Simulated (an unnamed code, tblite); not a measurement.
Cost and result up the ladder for OsCO octafluoroporphyrin (C₂₁H₄F₈N₄OOs) (39 atoms). The state is a singlet with charge 0. Geometry: r2SCAN-D4/def2-SVP.

```xyz
39

F     0.8136    3.8663    3.8074
C     0.1737    3.2080    2.8541
C    -1.0716    3.4398    2.3425
F    -1.9425    4.3791    2.6757
C    -1.3177    2.4341    1.3386
C    -2.4883    2.3152    0.5941
C    -2.7561    1.3192   -0.3413
N    -1.9035    0.3017   -0.7098
C    -2.5545   -0.4739   -1.6438
C    -2.0462   -1.6137   -2.2612
C    -0.7979   -2.1798   -2.0159
N     0.1543   -1.6983   -1.1445
C     1.2315   -2.5561   -1.1841
C     2.4016   -2.4378   -0.4388
C     2.6694   -1.4417    0.4964
N     1.8392   -0.3925    0.8247
C     2.4675    0.3506    1.7998
C     1.9586    1.4897    2.4180
C     0.7111    2.0568    2.1715
N    -0.2184    1.6076    1.2592
C     3.7409   -0.2567    2.0988
F     4.5844    0.2060    3.0077
C     3.8648   -1.3570    1.2987
F     4.8584   -2.2292    1.2375
C     0.9442   -3.6204   -2.1139
F     1.7715   -4.6215   -2.3689
C    -0.3017   -3.3892   -2.6247
F    -0.9853   -4.1097   -3.4995
C    -3.8692    0.0747   -1.8684
F    -4.7564   -0.4502   -2.6985
C    -3.9928    1.1756   -1.0690
F    -5.0300    1.9858   -0.9293
H    -3.2736    3.0535    0.7765
H    -2.6913   -2.1206   -2.9835
H     3.1663   -3.2054   -0.5839
H     2.5827    1.9665    3.1785
Os    0.0517    0.0737   -0.0933
C     0.7718    1.0937   -1.3846
O     1.2400    1.7562   -2.2228
```

The unnamed code on 4 threads of AMD EPYC 7R13 on a shared host and a share (37 GiB) of an NVIDIA H100 80GB HBM3; xTB runs through tblite. Times are rough, summed over both states, and most runs start from the orbitals of an earlier one. No level here is sound enough to serve as a yardstick. The other state is a triplet at its own geometry.

In the def2 sets Os takes a core potential; there is no spin–orbit coupling. The xTB rows come from tblite. Single mean-field runs in def2-TZVP are fitted with def2-universal-jkfit.

Run but left out: HF/def2-SVP, MP2/def2-SVP (singlet: restricted singlet, unstable towards broken spin symmetry).

xTB has no spin-polarisation term.

```
                          level  functions  triplet − singlet (eV)                                  remarks
            revPBE-D4/def2-TZVP       1118                    1.71  restricted SCF unstable in HF (singlet)
                       GFN1-xTB        153                    1.72                                        –
 PBE-D4/def2-TZVP (with forces)       1118                    1.71  restricted SCF unstable in HF (singlet)
          LDA (SPW92)/def2-TZVP       1118                    1.75  restricted SCF unstable in HF (singlet)
PBE0-D4/def2-TZVP (with forces)       1118                    1.94  restricted SCF unstable in HF (singlet)
                       GFN2-xTB        149                    1.56                                        –
            r2SCAN-D4/def2-TZVP       1118                    1.74  restricted SCF unstable in HF (singlet)
```

(1) Estimate how long each takes.

Answers

(1) revPBE-D4/def2-TZVP 22 s; LDA (SPW92)/def2-TZVP 24 s; PBE-D4/def2-TZVP (with forces) 26 s; r2SCAN-D4/def2-TZVP 32 s; PBE0-D4/def2-TZVP (with forces) 33 s. On shared hardware such times vary by a factor of up to 3.
